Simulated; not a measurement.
Q: Charge is removed step by step from the 2p down level of the einsteinium ion Es81+, starting from [He] 2s2 2p(up 3, down 3) 3s2 3p6. Calculated with a radial shooting solver on a logarithmic mesh with Libxc functionals: scalar-relativistic Kohn-Sham, BLYP, spin-polarised, spherical densities, point nucleus. At the starting occupation the eigenvalue is -28888 eV. Estimate the energy to remove one whole electron from this level, the eigenvalue at the end, and how far E(n) bends from a straight line.

A: Delta-SCF 29076 eV; final eigenvalue -29348 eV; the deviation from the straight line is -57.600 eV at 0.5 electron removed, the largest on the grid computed. Slater's transition state (half an electron removed) gives 29118 eV. Integrating minus the eigenvalue over the occupation (Janak's theorem) gives 29118 eV. In this scalar-relativistic scheme the density is built from large components alone, so the theorem holds only approximately. The mean slope of the eigenvalue, de/dn, is 460 eV per electron.

Run times: 9 timed runs behind this took 0.14 s of wall time each, on one thread (processor not recorded).
